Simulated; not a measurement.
Nudged elastic band run: Cl3H6NSiSn

The input (input.yaml):

```yaml
crystal:
  periodic: [false, false, false]
  atoms:
    - { symbol: Sn, position_ang: [0.130562, 0.021974, 0.010757] }
    - { symbol: H, position_ang: [0.576512, -0.033992, 1.632436] }
    - { symbol: Cl, position_ang: [2.200785, 0.147532, -1.112149] }
    - { symbol: Cl, position_ang: [-0.9276, 1.944811, -0.802568] }
    - { symbol: Cl, position_ang: [-0.767773, -1.920352, -0.947245] }
    - { symbol: "N", position_ang: [-2.260828, -0.175785, 1.311346] }
    - { symbol: H, position_ang: [-2.876705, -0.39731, 0.544191] }
    - { symbol: Si, position_ang: [-2.830983, 1.185501, 2.298454] }
    - { symbol: H, position_ang: [-3.745328, 0.711212, 3.363966] }
    - { symbol: H, position_ang: [-1.657715, 1.820705, 2.931985] }
    - { symbol: H, position_ang: [-3.539575, 2.12778, 1.415936] }
    - { symbol: H, position_ang: [-2.133752, -1.031977, 1.829092] }
basis:
  gaussian: { orbitals: def2-SVP }
hamiltonian:
  xc: hf
neb:
  order_check: false
  images: 7
  f_tol: 0.2
  max_iterations: 60
  final_atoms:
    - { symbol: Sn, position_ang: [-0.59139894, 0.58069425, -0.29467586] }
    - { symbol: H, position_ang: [-0.59296132, -3.08412847, 1.65450781] }
    - { symbol: Cl, position_ang: [1.45746048, 0.98892405, 0.71758334] }
    - { symbol: Cl, position_ang: [-0.9206889, 2.26814104, -1.85414455] }
    - { symbol: Cl, position_ang: [-0.49063896, -1.46288502, -1.39527693] }
    - { symbol: "N", position_ang: [-2.07938412, 0.48833326, 1.01753372] }
    - { symbol: H, position_ang: [-2.52121065, -0.41524564, 1.03990721] }
    - { symbol: Si, position_ang: [-2.72332953, 1.71417506, 2.07839794] }
    - { symbol: H, position_ang: [-2.6758305, 1.27349997, 3.49103049] }
    - { symbol: H, position_ang: [-1.8801964, 2.91677101, 1.90007572] }
    - { symbol: H, position_ang: [-4.12863057, 2.04143354, 1.74640353] }
    - { symbol: H, position_ang: [-0.6855906, -2.90961406, 2.37485857] }
  initial_path:
    images:
      - { positions_ang: [[0.130562, 0.021974, 0.010757], [0.576512, -0.033992, 1.632436], [2.200785, 0.147532, -1.112149], [-0.9276, 1.944811, -0.802568], [-0.767773, -1.920352, -0.947245], [-2.260828, -0.175785, 1.311346], [-2.876705, -0.39731, 0.544191], [-2.830983, 1.185501, 2.298454], [-3.745328, 0.711212, 3.363966], [-1.657715, 1.820705, 2.931985], [-3.539575, 2.12778, 1.415936], [-2.133752, -1.031977, 1.829092]] }
      - { positions_ang: [[0.09476597, 0.01032765, 0.00582912], [0.43151463, -0.03495412, 1.74457291], [2.21457374, 0.09380657, -1.03953054], [-0.9730797, 1.95122993, -0.80043849], [-0.87393523, -1.93070474, -0.91507823], [-2.26721675, -0.12720339, 1.17303201], [-2.91281381, -0.44052696, 0.47595927], [-2.81047067, 1.15465164, 2.26773083], [-3.66637172, 0.59545831, 3.31760375], [-1.63012207, 1.77802128, 2.88914929], [-3.56502031, 2.12750304, 1.49354979], [-1.87422407, -0.77751022, 1.86382129]] }
      - { positions_ang: [[0.05896994, -0.0013187, 0.00090125], [0.28651727, -0.03591624, 1.85670981], [2.22836248, 0.04008114, -0.96691208], [-1.01855941, 1.95764887, -0.79830898], [-0.98009746, -1.94105748, -0.88291146], [-2.2736055, -0.07862178, 1.03471802], [-2.94892262, -0.48374392, 0.40772755], [-2.78995834, 1.12380229, 2.23700765], [-3.58741545, 0.47970462, 3.2712415], [-1.60252915, 1.73533756, 2.84631358], [-3.59046562, 2.12722608, 1.57116357], [-1.61469615, -0.52304343, 1.89855059]] }
      - { positions_ang: [[0.02317391, -0.01296505, -0.00402663], [0.1415199, -0.03687836, 1.96884672], [2.24215121, -0.0136443, -0.89429361], [-1.06403911, 1.9640678, -0.79617947], [-1.08625968, -1.95141022, -0.8507447], [-2.27999425, -0.03004017, 0.89640403], [-2.98503143, -0.52696088, 0.33949582], [-2.76944601, 1.09295293, 2.20628448], [-3.50845917, 0.36395093, 3.22487925], [-1.57493622, 1.69265384, 2.80347788], [-3.61591092, 2.12694911, 1.64877736], [-1.35516822, -0.26857665, 1.93327988]] }
      - { positions_ang: [[-0.01262212, -0.0246114, -0.0089545], [-0.00347747, -0.03784048, 2.08098362], [2.25593995, -0.06736973, -0.82167515], [-1.10951882, 1.97048674, -0.79404997], [-1.19242191, -1.96176296, -0.81857793], [-2.286383, 0.01854145, 0.75809004], [-3.02114023, -0.57017784, 0.27126409], [-2.74893368, 1.06210358, 2.1755613], [-3.42950289, 0.24819724, 3.178517], [-1.5473433, 1.64997012, 2.76064217], [-3.64135623, 2.12667215, 1.72639115], [-1.0956403, -0.01410986, 1.96800917]] }
      - { positions_ang: [[-0.15731633, 0.12671501, -0.08038484], [-0.15084843, -0.79941248, 1.97436467], [2.05632008, 0.19670372, -0.43686053], [-1.06231134, 2.04490031, -1.05907361], [-1.01697617, -1.83704348, -0.96275268], [-2.23463328, 0.1359894, 0.82295096], [-2.89615784, -0.53144479, 0.46342487], [-2.74253264, 1.22512145, 2.15127046], [-3.24108479, 0.50452293, 3.25664537], [-1.63055657, 1.96667034, 2.54550056], [-3.76317481, 2.1053625, 1.73139424], [-0.99312787, -0.73798591, 2.06972152]] }
      - { positions_ang: [[-0.30201053, 0.27804142, -0.15181518], [-0.29821939, -1.56098448, 1.86774572], [1.85670022, 0.46077716, -0.05204591], [-1.01510386, 2.11931389, -1.32409726], [-0.84153044, -1.71232399, -1.10692743], [-2.18288356, 0.25343735, 0.88781188], [-2.77117544, -0.49271174, 0.65558565], [-2.73613161, 1.38813932, 2.12697962], [-3.0526667, 0.76084861, 3.33477374], [-1.71376985, 2.28337057, 2.33035895], [-3.8849934, 2.08405285, 1.73639734], [-0.89061545, -1.46186196, 2.17143387]] }
      - { positions_ang: [[-0.44670473, 0.42936784, -0.22324552], [-0.44559035, -2.32255647, 1.76112677], [1.65708035, 0.72485061, 0.33276872], [-0.96789638, 2.19372747, -1.58912091], [-0.6660847, -1.5876045, -1.25110218], [-2.13113384, 0.37088531, 0.9526728], [-2.64619304, -0.45397869, 0.84774643], [-2.72973057, 1.55115719, 2.10268878], [-2.8642486, 1.01717429, 3.41290212], [-1.79698312, 2.60007079, 2.11521734], [-4.00681198, 2.06274319, 1.74140043], [-0.78810302, -2.18573801, 2.27314622]] }
      - { positions_ang: [[-0.59139894, 0.58069425, -0.29467586], [-0.59296132, -3.08412847, 1.65450781], [1.45746048, 0.98892405, 0.71758334], [-0.9206889, 2.26814104, -1.85414455], [-0.49063896, -1.46288502, -1.39527693], [-2.07938412, 0.48833326, 1.01753372], [-2.52121065, -0.41524564, 1.03990721], [-2.72332953, 1.71417506, 2.07839794], [-2.6758305, 1.27349997, 3.49103049], [-1.8801964, 2.91677101, 1.90007572], [-4.12863057, 2.04143354, 1.74640353], [-0.6855906, -2.90961406, 2.37485857]] }
```

Run as:

```bash
$ dft run input.yaml --threads 4 --pin off --max-ram 5120MiB --backend cpu --events-out ev --progress --plain --runs-dir out
```

Output, in part (warnings, iteration lines, the closing report on the highest movable image, with atoms numbered from 0):

```
NEB end point (image 0): max|allowed force component| = 2.751e-2 eV/Å (the criterion of neb.relax_end_points is 4.000e-2)
NEB end point (image 8): max|allowed force component| = 1.284e-2 eV/Å (the criterion of neb.relax_end_points is 4.000e-2)
NEB iter   1: max|band force component| = 6.325e0 eV/Å  barrier→ = 6.6944 eV  barrier← = 6.0938 eV  Δτ_max = 0.2000 Å  (366 SCF iters)
NEB iter   2: max|band force component| = 3.079e0 eV/Å  barrier→ = 5.0842 eV  barrier← = 4.4836 eV  Δτ_max = 0.2000 Å  (254 SCF iters)
NEB iter   3: max|band force component| = 1.698e0 eV/Å  barrier→ = 3.8802 eV  barrier← = 3.2797 eV  Δτ_max = 0.2000 Å  (248 SCF iters)
NEB iter   4: max|band force component| = 1.341e0 eV/Å  barrier→ = 2.9439 eV  barrier← = 2.3433 eV  Δτ_max = 0.2000 Å  (243 SCF iters)
NEB iter   5: max|band force component| = 1.756e0 eV/Å  barrier→ = 2.6375 eV  barrier← = 2.0369 eV  Δτ_max = 0.2000 Å  (244 SCF iters)
NEB iter   6: max|band force component| = 1.638e0 eV/Å  barrier→ = 3.0058 eV  barrier← = 2.4052 eV  Δτ_max = 0.2000 Å  (246 SCF iters)
NEB iter   7: max|band force component| = 2.405e0 eV/Å  barrier→ = 3.0877 eV  barrier← = 2.4871 eV  Δτ_max = 0.1013 Å  (251 SCF iters)
NEB iter   8: max|band force component| = 1.323e0 eV/Å  barrier→ = 2.5861 eV  barrier← = 1.9855 eV  Δτ_max = 0.1014 Å  (238 SCF iters)
NEB iter   9: max|band force component| = 9.108e-1 eV/Å  barrier→ = 2.2032 eV  barrier← = 1.6026 eV  Δτ_max = 0.1014 Å  (239 SCF iters)
NEB iter  10: max|band force component| = 9.575e-1 eV/Å  barrier→ = 1.8195 eV  barrier← = 1.2189 eV  CI = image 3  Δτ_max = 0.1983 Å  (239 SCF iters)
NEB iter  11: max|band force component| = 1.971e0 eV/Å  barrier→ = 2.1768 eV  barrier← = 1.5762 eV  CI = image 3  Δτ_max = 0.1000 Å  (225 SCF iters)
NEB iter  12: max|band force component| = 2.109e0 eV/Å  barrier→ = 2.1594 eV  barrier← = 1.5589 eV  CI = image 3  Δτ_max = 0.1997 Å  (236 SCF iters)
NEB iter  13: max|band force component| = 2.160e0 eV/Å  barrier→ = 2.2550 eV  barrier← = 1.6544 eV  CI = image 3  Δτ_max = 0.1980 Å  (231 SCF iters)
NEB iter  14: max|band force component| = 2.259e0 eV/Å  barrier→ = 2.3135 eV  barrier← = 1.7129 eV  CI = image 3  Δτ_max = 0.1996 Å  (248 SCF iters)
NEB iter  15: max|band force component| = 2.046e0 eV/Å  barrier→ = 2.5147 eV  barrier← = 1.9141 eV  CI = image 3  Δτ_max = 0.2000 Å  (239 SCF iters)
NEB iter  16: max|band force component| = 1.230e0 eV/Å  barrier→ = 2.8562 eV  barrier← = 2.2557 eV  CI = image 3  Δτ_max = 0.1997 Å  (231 SCF iters)
NEB iter  17: max|band force component| = 7.654e-1 eV/Å  barrier→ = 2.8028 eV  barrier← = 2.2022 eV  CI = image 3  Δτ_max = 0.1247 Å  (229 SCF iters)
NEB iter  18: max|band force component| = 5.988e-1 eV/Å  barrier→ = 2.7924 eV  barrier← = 2.1918 eV  CI = image 3  Δτ_max = 0.1679 Å  (223 SCF iters)
NEB iter  19: max|band force component| = 7.189e-1 eV/Å  barrier→ = 2.8219 eV  barrier← = 2.2213 eV  CI = image 3  Δτ_max = 0.0850 Å  (229 SCF iters)
NEB iter  20: max|band force component| = 2.626e-1 eV/Å  barrier→ = 2.7736 eV  barrier← = 2.1730 eV  CI = image 3  Δτ_max = 0.0476 Å  (226 SCF iters)
NEB iter  21: max|band force component| = 1.202e-1 eV/Å  barrier→ = 2.7633 eV  barrier← = 2.1628 eV  CI = image 3  Δτ_max = 0.0000 Å  (491 SCF iters)
Total energy: -52741.33854222 eV, -1938.2084420635 hartree
Atom 0 at    -0.423235    -0.005766    -0.096812 Å, force    -0.031764    -0.002910     0.006666 eV/Å
Atom 1 at    -0.068955    -1.236058     1.505782 Å, force    -0.005900    -0.029465     0.041053 eV/Å
Atom 2 at     1.848892     0.496863     0.068643 Å, force    -0.024944     0.044987     0.000622 eV/Å
Atom 3 at    -1.156585     1.945181    -1.196800 Å, force     0.013423    -0.018897    -0.024308 eV/Å
Atom 4 at    -0.906491    -1.748880    -1.556266 Å, force     0.010732    -0.003788    -0.012276 eV/Å
Atom 5 at    -1.979834    -0.044162     1.383523 Å, force    -0.046101     0.121809     0.051330 eV/Å
Atom 6 at    -2.692293    -0.685233     1.052421 Å, force     0.048679    -0.030523    -0.008406 eV/Å
Atom 7 at    -2.730522     1.351982     2.213606 Å, force     0.080875    -0.112948    -0.064153 eV/Å
Atom 8 at    -3.358428     0.870971     3.461496 Å, force     0.000861    -0.004217     0.005606 eV/Å
Atom 9 at    -1.652383     2.311511     2.515668 Å, force     0.020631    -0.001083     0.010695 eV/Å
Atom 10 at    -3.756641     1.965577     1.348904 Å, force     0.004152     0.016636     0.014190 eV/Å
Atom 11 at    -0.955925    -0.821888     1.776036 Å, force    -0.070644     0.020400    -0.021019 eV/Å
Dipole moment:    -0.599965    -0.085063     0.619945 e Å
```

The run converged. The threshold of 0.2 eV/Å is loose, so the images may lie well off the minimum-energy path. Neighbouring images differ by up to 2.3 eV, so the band resolves the path poorly. The order of the point at the top wasn't checked. The orbitals stay closed-shell, which can raise the energy where a bond breaks towards radicals; this wasn't checked here.

Final band (atoms are numbered from 1 in the order of the input):

| image | path coordinate (Å) | energy (kcal/mol) | Sn1–H2 (Å) | N6–H12 (Å) | Sn1–N6 (Å) |
| --- | --- | --- | --- | --- | --- |
| 0 | 0.00 | 0.0 | 1.68 | 1.01 | 2.73 |
| 1 | 1.11 | 1.7 | 1.68 | 1.01 | 2.70 |
| 2 | 2.21 | 11.4 | 1.70 | 1.01 | 2.49 |
| 3 | 3.32 | 63.7 | 2.05 | 1.34 | 2.15 |
| 4 | 4.39 | 22.2 | 2.85 | 2.22 | 2.00 |
| 5 | 5.45 | 14.8 | 3.70 | 2.93 | 1.99 |
| 6 | 6.51 | 14.0 | 4.15 | 3.62 | 1.99 |
| 7 | 7.58 | 14.0 | 4.18 | 3.58 | 1.99 |
| 8 | 8.64 | 13.8 | 4.15 | 3.92 | 1.99 |

Time of the run: 4.7 min on 4 threads of Arm Neoverse V2 (shared host), peak memory 0.48 GiB.
